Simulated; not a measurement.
Input:

Input:
```yaml
crystal:
  periodic: [false, false, false]
  atoms:
    - {symbol: B, position_ang: [0.00000000, 0.00000000, 0.00000000]}
    - {symbol: O, position_ang: [-0.00000000, -0.00000000, -1.26121028]}
    - {symbol: O, position_ang: [0.00000000, 0.00000000, 1.26121028]}
basis:
  gaussian:
    orbitals: def2-SVP
hamiltonian:
  xc: {name: PBE0}
magnetization: {spin_polarized: true, initial_magnetization: 1}
```

Problem. What final total energy does it print?

Solution. -174.97075 Eh (PBE0/def2-SVP). The basis has 42 functions.
